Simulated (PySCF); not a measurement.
Simulated C 1s region for `CC(C)N1[SiH2]CC[SiH2]1`, binding energy against the vacuum level.

Every computed line was given a Gaussian of 0.5 eV full width at half maximum and an area set by the number of equivalent atoms; the highest printed point is 100. Computed with delta-SCF UKS SCAN, pcX-2 on the ionised atom, pcseg-1 elsewhere, spin-free X2C in PySCF.

binding energy (eV), intensity and a bar:
```
    289.3          0 
    289.4          1 
    289.5          2 #
    289.6          7 ##
    289.7         17 #####
    289.8         35 ##########
    289.9         58 #################
    290.0         81 ########################
    290.1         97 #############################
    290.2        100 ##############################
    290.3         90 ###########################
    290.4         69 #####################
    290.5         45 #############
    290.6         24 #######
    290.7         11 ###
    290.8          5 #
    290.9          3 #
    291.0          6 ##
    291.1         12 ###
    291.2         20 ######
    291.3         27 ########
    291.4         30 #########
    291.5         27 ########
    291.6         19 ######
    291.7         11 ###
    291.8          5 #
    291.9          2 
    292.0          1 
    292.1          0
```

Task: How many maxima does the curve show, and how many computed lines lie under it?

Result: The curve has 2 maxima (at 290.2 and 291.4 eV). Under it lie 3 lines from 3 inequivalent carbon sites. At this width some lines have no maximum of their own.

Task: Decompose the envelope and assign each component. Numbering: `[CH3:1][CH:2]([CH3:3])[N:4]1[SiH2:5][CH2:6][CH2:7][SiH2:8]1`.

Result: 
```
position (eV)  relative area  line  atoms                   environment
       290.04              2  C 1s  C6/C7   sp3 carbon bound to silicon
       290.30              2  C 1s  C1/C3                 methyl carbon
       291.39              1  C 1s     C2  sp3 carbon bound to nitrogen
```

Lowest listed C 1s: C6/C7, bonded to C, 2 H and Si. Highest, 1.35 eV above it: C2, bonded to N, 2 C and H.

The curve has no shake-up lines and no vibrational structure. Topologically equivalent atoms share the value of their first member; where this conformer doesn't relate them by symmetry, their own values could differ. The structure is a single PBE0-D3(BJ)/def2-SVP conformer in the gas phase; no vibrational or solvent corrections.

Time: 3.9 min of wall time; peak memory 0.72 GiB. Hardware: one thread, Arm Neoverse N1 (aarch64), on a shared host.
